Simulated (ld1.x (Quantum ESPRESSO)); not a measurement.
# Building the TM potential for At (Z = 85) (revPBE, fully relativistic).

astatine (At), norm-conserving Troullier–Martins (Kleinman–Bylander form), made with ld1.x (Quantum ESPRESSO) 7.5 (revPBE, fully relativistic). Core [Xe] 4f14, reference 5d10 6s1.5 6p5.5. Waves: 6s (bound): rc 1.50 bohr; 6p (bound): rc 1.95 bohr; 5d (bound): rc 1.00 bohr. Local part: all-electron potential smoothed inside 2.08 bohr (lloc = -1). Core correction: a·sin(br)/r model core, default radius (core density twice the valence density).

Open shells are filled in proportion to 2j + 1 (rel_dist='average').

All-electron outer shells of the reference configuration (revPBE, scalar-relativistic, ld1.x):

```tsv
shell	level (eV)	outermost node (bohr)	outermost maximum (bohr)
5s	-187.32	0.43	0.74
5p	-117.63	0.46	0.82
5d	-40.36	0.49	0.97
6s	-19.78	0.93	1.70
6p	-6.94	1.07	2.16
```

Does the generator finish with these settings?

Yes, a potential is produced and its reference levels are reproduced.

Estimate the cutoffs (Ry, on a coarse ladder) from which the occupation-weighted sum of valence levels, in a spherical-Bessel basis at the reference potential, stays within 10 and 1 mRy of its value at 400 Ry.

100 Ry and 180 Ry.

Does the potential have ghost states?

No extra level below or beside the all-electron valence levels (s, p1/2, p3/2, d3/2, d5/2, f tested).

Tests: 5d10 6s2 6p5; 5d10 6s2 6p4; 5d10 6s2 6p3; 5d10 6s1 6p6; 5d9 6s2 6p6; 5d10 6s2 6p1; 5d10 6s2 6p2. Which has the largest error in its energy relative to the reference configuration, and how large is it?

5d10 6s2 6p1, with +67 meV (all-electron minus pseudo) on +88.42 eV.

The run behind this needed 3.4 s of wall time on one thread (processor not recorded).
